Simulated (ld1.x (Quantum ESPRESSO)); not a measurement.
**Ni (Z = 28): TM pseudisation with BP86, scalar-relativistic reference atom.**

nickel, norm-conserving Troullier–Martins (Kleinman–Bylander form), made with ld1.x (Quantum ESPRESSO) 7.5 (BP86, scalar-relativistic). Core [Ne], reference 3s2 3p6 3d8 4s2 4p0. Waves: 3p (bound): rc 1.20 bohr; 3d (bound): rc 1.55 bohr; 3s (bound): rc 0.75 bohr. Local part: the s channel. Core correction: a·sin(br)/r model core inside 0.60 bohr.

Occupied shells without a wave of their own: 4s. They enter only through the test configuration that unscreens the potential, and ld1.x also counts them in the model core charge.

All-electron outer shells of the reference configuration (BP86, scalar-relativistic, ld1.x):

| shell | level (eV) | outermost node (bohr) | outermost maximum (bohr) |
| --- | --- | --- | --- |
| 2s | -982.29 | 0.07 | 0.21 |
| 2p | -845.09 | – | 0.16 |
| 3s | -111.16 | 0.30 | 0.64 |
| 3p | -71.50 | 0.27 | 0.65 |
| 3d | -9.02 | – | 0.63 |
| 4s | -5.82 | 0.92 | 2.24 |
| 4p | -1.32 | 1.00 | 3.14 |

(1) Estimate the cutoffs (Ry, on a coarse ladder) from which the occupation-weighted sum of valence levels, in a spherical-Bessel basis at the reference potential, stays within 10 and 1 mRy of its value at 400 Ry.

(2) Does the potential have ghost states?

(3) Which valence shell sets the plane-wave cutoff?

(4) Tests: 3s2 3p6 3d8 4s1 4p0; 3s2 3p6 3d8 4s0 4p0; 3s2 3p6 3d7 4s0 4p0; 3s1 3p6 3d8 4s2 4p0; 3s2 3p6 3d6 4s0 4p0; 3s2 3p6 3d8.5 4s1.5 4p0; 3s2 3p6 3d8 4s0 4p2. Which has the largest error in its energy relative to the reference configuration, and how large is it?

## Answers

(1) 230 Ry and over 300 Ry.

(2) No extra level below or beside the all-electron valence levels (p, d, s, f tested).

(3) 3s: its level needs 300 Ry to come within 1 mRy, against 200 Ry for 4s.

(4) 3s2 3p6 3d6 4s0 4p0, with -1850 meV (all-electron minus pseudo) on +122.11 eV.

ld1.x takes every shell without a wave as core, so the model core holds the 4s electrons as well and exchange and correlation see them twice. This cancels in the reference configuration, but the file is broken for other ones, and its errors say nothing about a proper core correction.

Timing: the calculation behind this took 1.7 s of wall time on one thread (processor not recorded).
